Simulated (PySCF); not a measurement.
# How methods differ on the ionisation energy of Ra⁷⁶⁺

Ra⁷⁶⁺ [Ne] 3s2 → Ra⁷⁷⁺ [Ne] 3s1 [3s1/2^1, M_J = 1/2], as a difference of total energies. Computed with PySCF 2.14 in an uncontracted even-tempered set (17 s from 30 bohr⁻², ratio 2.4; 14 p from 39 bohr⁻², ratio 2.4; 4 d from 120 bohr⁻², ratio 2.6; 4 f from 190 bohr⁻², ratio 2.6), with the two-component X2C-1e Hamiltonian. Correlated levels: 1s2 frozen; the 44 highest virtual spinors dropped. "Screened" scales the spin-orbit matrix elements by Boettger's factors to mimic the two-electron term; Breit and QED terms are absent.

| method | ionisation energy (eV) |
| --- | --- |
| GHF (spin-free) | 10734.1 |
| GMP2 (spin-free) | 10737.2 |
| GHF (screened spin-orbit) | 10732.1 |
| GMP2 (screened spin-orbit) | 10736.1 |

Question: How much does correlation contribute at GMP2 (screened spin-orbit)?

Answer: 10736.1 − (10732.1) = 4.0 eV, measured against GHF (screened spin-orbit).

Breit and QED terms and the two-electron picture change are absent.

For comparison: 10720 ± 110 eV (theoretical estimate listed by NIST; NIST Atomic Spectra Database, ionization energies).
